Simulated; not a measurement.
The structure below was handed to an optimiser as a first guess. MoO3, start shape: trigonal planar.

```xyz
4

Mo     0.0000     0.0000     0.0000
O      1.9645     0.0000     0.0000
O     -0.9823     1.7013     0.0000
O     -0.9823    -1.7013     0.0000
```
Charge 0, spin multiplicity 1.

Task: Does this structure survive relaxation with PBE0/def2-TZVP with def2 ECPs, restricted, and what comes out?

Result: After 6 energy evaluations the energy has fallen by 93.9 kcal/mol and the intended bonds are there, in a shape that is trigonal planar. The end point (D3h): first-order saddle, 209i cm⁻¹. The lowest imaginary mode moves mainly O2, O3, O4, Mo1. The symmetry of the start probably held the run here.
Displaced along the imaginary mode, the structure relaxes by a further 8.34 kcal/mol and now the bonds are those of the previous point, in a shape that is pyramidal, angles summing to 331° (now against before: sorted bond angles differing by up to 10°). The end point (C3v): minimum.

Final distances Mo1–O2 1.692 Å, Mo1–O3 1.692 Å, Mo1–O4 1.692 Å; angles at Mo1 110, 110, 110°.

Bonds are judged by distance (1.2 times the sum of covalent radii, 1.32 for bridging hydrogen, 1.5 where pieces are held stiffly; atoms across a flat four-ring of two O, N, S or halogen bridges, and doubly bridged s-block atoms, are not joined).
